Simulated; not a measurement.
Reactions of CH6BNOSe (`NCB(O)[SeH]`).

Gas-phase electronic energies from the program, PBE0-D4/def2-TZVP geometries. CCSD(T)/CBS adds triple-zeta CCSD(T) − MP2 to the extrapolated MP2 energy (def2 sets, frozen cores). This one scheme is used for every species, atoms too. No spin–orbit coupling; open shells (•) take unrestricted orbitals. Spin–orbit coupling would lower the free atoms: a little for B, C, O; clearly for Se. Bonds to Ga, Se, Zn are less sure, by a few kJ/mol each and by 10 to 20 or more in all where they break to atoms, as the def2 sets lack core-valence functions. Scalar relativity is left out up to krypton. Each species was taken in one conformer, which may not be the lowest. Close contacts that the SMILES don't draw, and that count in the energies: Se···Al 2.74 Å in `[OH][Al]([F])[CH2][SeH]`.

```
                                                                 reaction  HF/CBS(def2) (kcal/mol)
                        `NCB(O)[SeH]` + `[GaH3]` → `[GaH2][SeH]` + `NCBO`                    -19.7
`NCB(O)[SeH]` + `[CH3][Al]([OH])[F]` → `[OH][Al]([F])[CH2][SeH]` + `NCBO`                     22.4
                         `NCB(O)[SeH]` → `[CH2]` (triplet) + `NB(O)[SeH]`                     33.3
                                   `NCB(O)[SeH]` + CH₄ → `CB(O)CN` + H₂Se                     12.0
                    `NCB(O)[SeH]` + `CO[SiH3]` → `CO[SiH2][SeH]` + `NCBO`                     -5.2
            `NCB(O)[SeH]` + `[CH3][Zn][F]` → `[F][Zn][CH2][SeH]` + `NCBO`                     22.2
                                   `NCB(O)[SeH]` + NH₃ → `NCB(N)O` + H₂Se                    -18.0
                           `NCB(O)[SeH]` → B• + C• + 6 H• + N• + O• + Se•                    682.9
```

Question: Give the CCSD(T)/CBS values in the same order. (Estimate.)

Answer: the program gave: -19.1, 20.9, 71.0, 14.7, -5.6, 23.4, -14.2, 969.3 kcal/mol.

Largest T1 diagnostic: 0.016, for `[CH3][Zn][F]`.

Wall times of runs on species here (3 to 13 atoms): PBE0-D4/def2-TZVP relaxation (17 runs), 0.85 to 69 s each; PBE0-D4/def2-TZVP vibrational analysis (14 runs), 1.7 s to 3.2 min each. They ran on 2 to 4 threads of various AMD EPYC, Arm Neoverse and Intel Xeon processors (where recorded). Some hosts were shared, and the program was a development build.
